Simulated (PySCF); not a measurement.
These compounds are isomers of formula C7H12N2Si.

A. `c1(C)ccccc1NN[SiH3]`
B. SMILES C=Cc1cnn([SiH](C)C)c1
C. `CN[Si@@H](C)c1ccccn1`

Spectrum 1. 1H NMR (300 MHz, computed): δ 7.98 (m, 1H), 7.74 (m, 1H), 6.78 (m, 1H), 5.87 (m, 1H), 5.35 (m, 1H), 5.32 (sept, 1H), 0.49 (d, 6H). 13C{1H} NMR (computed): δ 149.1 (CH), 135.4 (CH), 135.0 (CH), 127.7 (C), 116.0 (CH2), -0.7 (CH3).

Spectrum 2. 1H NMR (300 MHz, computed): δ 8.99 (d, 1H), 7.85 (m, 1H), 7.61 (d, 1H), 7.36 (m, 1H), 5.44 (q, 1H), 2.95 (s, 3H), 1.63 (br s, 1H), 0.23 (d, 3H). 13C{1H} NMR (computed): δ 170.2 (C), 155.0 (CH), 139.6 (CH), 135.3 (CH), 128.1 (CH), 30.6 (CH3), 0.7 (CH3).

Spectrum 3. 1H NMR (300 MHz, computed): δ 7.48 (m, 1H), 7.38 (d, 1H), 6.99 (m, 1H), 6.91 (d, 1H), 4.62 (s, 3H), 4.43 (br s, 1H), 2.80 (br s, 1H), 2.21 (s, 3H). 13C{1H} NMR (computed): δ 152.1 (C), 136.0 (CH), 133.1 (CH), 124.0 (C), 123.6 (CH), 114.6 (CH), 19.5 (CH3).

Level of theory: σ from GIAO-PBE0/pcSseg-1, geometry: GFN2-xTB, in PySCF 2.14 (equivalent nuclei averaged, non-relativistic Hamiltonian, a single conformation, no solvent).

Chemical shifts δ = σref − σ; TMS for 1H and 13C, all at this level. Where no couplings were computed, multiplicities follow the n + 1 count of equivalent neighbours, and m marks all less simple cases (inequivalent or close neighbours, rings, F or P nearby). Shifts are as computed. Against solution values, carbons near 30 ppm lie about +3 ppm off and those near 130 ppm about +5 ppm. Of 1309 compounds with measured shifts, 239 miss one by over three times the rms of a fit or turn the order of signals round; such compounds aren't used in these exercises. OH and NH positions are gas-phase values without hydrogen bonding to other molecules.

**Question.** Match each spectrum to its structure.

**Answer.** 1–B, 2–C, 3–A.

- Spectrum 1 (B): 6 13C signals; δC 149.1 is an aromatic CH next to a ring nitrogen; δC 135.4 is an alkene CH.
- Spectrum 2 (C): 7 13C signals; δC 155.0 is an aromatic CH next to a ring nitrogen; δC 139.6 is an aromatic CH.
- Spectrum 3 (A): 7 13C signals; δC 152.1 is an aromatic carbon bearing nitrogen; δC 136.0 is an aromatic CH.

Timing: 3 timed runs behind this (PBE0/pcSseg-1 NMR shielding; inputs of 22 atoms) needed 49 to 61 s of wall time each, on one thread of Arm Neoverse V1. The hosts were shared with other jobs.
